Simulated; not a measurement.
A set of 12 reactions (substitution), with CCSD(T)/CBS values in kJ/mol:

| reaction | ΔE |
| --- | --- |
| `FC(F)CC(F)F` + HCl → `FC(F)Cl` + `CC(F)F` | 32.9 |
| `C=CC([SiH3])=S` + `O[Si](F)(F)F` → `C=CO[Si](F)(F)F` + `[SiH3]C=S` | 69.6 |
| `CO[SiH2]CF` + `CNBO` → `CNBOCF` + `CO[SiH3]` | 36.4 |
| `Cl[SiH2]C[SiH2]Cl` + `O=CO` → `O=COC[SiH2]Cl` + `[SiH3]Cl` | 116.1 |
| `F[CH2][GaH][SH]` + `CSS` → `CSSCF` + `[SH][GaH2]` | 3.8 |
| `C/C=C(\C)CC` + `[NH2][Al]([F])[SH]` → `C[S][Al]([NH2])[F]` + `C/C=C/CC` | 28.0 |
| `COBC=O` + `CB(C)O` → `CB(C)OC=O` + `BOC` | -4.6 |
| `C[CH](C)[Mg][F]` + `S[SiH2][SeH]` → `C[Se][SiH2]S` + `C[CH2][Mg][F]` | -12.3 |
| `CC(N)BF` + `O[SiH2]S` → `CO[SiH2]S` + `NCBF` | 65.5 |
| `COC(O)C=O` + `[SiH3][TeH]` → `O=C[Te][SiH3]` + `COCO` | 0.2 |
| `CCOCF` + `[OH][In]([OH])[OH]` → `C[O][In]([OH])[OH]` + `COCF` | 78.2 |
| `[CH3][GeH2][F]` + `F[Si](F)(F)S` → `CS[Si](F)(F)F` + `[F][GeH3]` | 53.8 |

Gas-phase electronic energies from the program, PBE0-D4/def2-TZVP geometries. CBS: MP2 limit from def2 TZ/QZ plus the TZ coupled-cluster correction, frozen cores. This one scheme is used for every species. Double bonds are as drawn, so ΔE can hold a change between cis and trans. DFT in def2-TZVPP. B3LYP here is the variant with VWN-RPA as its local correlation; programs differ in this. def2 core potentials past Kr. For Ga, Ge, In, Mg, Se, Te outer-core shells are correlated without core-valence functions, which leaves a few kJ/mol of doubt a bond. Scalar relativity is left out up to krypton. One conformer a species, not always the lowest.

Give the mean, mean absolute and largest difference (level minus CCSD(T)/CBS, kJ/mol) for: r2SCAN-D4, PBE0-D4, B3LYP-D4, B2PLYP, PBE, r2SCAN, PBE0, B3LYP, HF/def2-TZVPP, SCS-MP2/def2-TZVPP, CCSD/def2-TZVPP, MP2/def2-QZVPP, HF/CBS(def2), MP2/CBS(def2). (Estimate.)

Computed: 
| level | mean | mean absolute | largest |
| --- | --- | --- | --- |
| r2SCAN-D4 | -4.7 | 4.8 | -13.0 |
| PBE0-D4 | -3.0 | 3.2 | -7.9 |
| B3LYP-D4 | -6.2 | 6.2 | -9.8 |
| B2PLYP | -4.1 | 4.1 | -6.9 |
| PBE | -6.1 | 6.2 | -19.2 |
| r2SCAN | -4.8 | 4.8 | -12.3 |
| PBE0 | -3.1 | 3.3 | -9.6 |
| B3LYP | -6.5 | 6.5 | -11.6 |
| HF/def2-TZVPP | -6.0 | 10.6 | 26.4 |
| SCS-MP2/def2-TZVPP | -1.5 | 1.8 | -4.8 |
| CCSD/def2-TZVPP | 0.0 | 3.7 | 11.2 |
| MP2/def2-QZVPP | 1.4 | 4.0 | 10.2 |
| HF/CBS(def2) | -6.5 | 10.9 | 25.6 |
| MP2/CBS(def2) | 1.8 | 4.5 | 11.7 |

The largest T1 diagnostic in the set is 0.017, for `[OH][In]([OH])[OH]` (customary mark 0.02).

CCSD(T)/CBS is a level of theory with its own doubt, and the functionals carry their triple-zeta basis error, so these figures describe this set and don't rank the functionals.

Wall-clock times of runs on species here (2 to 18 atoms): PBE0-D4/def2-TZVPP single point (48 runs), 0.2 to 13 s each on 2 to 4 threads, plus one NVIDIA H100 GPU for one of the runs; r2SCAN-D4/def2-TZVPP single point (48 runs), 0.6 to 14 s each on 2 to 4 threads, plus one NVIDIA H100 GPU for one of the runs; PBE0-D4/def2-TZVP relaxation (48 runs), 0.65 s to 1.9 min each on 2 to 4 threads, plus one NVIDIA H100 GPU for 5 of the runs; PBE0-D4/def2-TZVP vibrational analysis (34 runs), 1.5 s to 4.7 min each on 2 to 4 threads, plus one NVIDIA H100 GPU for 2 of the runs. They ran on various AMD EPYC, Arm Neoverse and Intel Xeon processors (where recorded). Some hosts and some GPUs were shared, so the times are rough. The program was a development build.
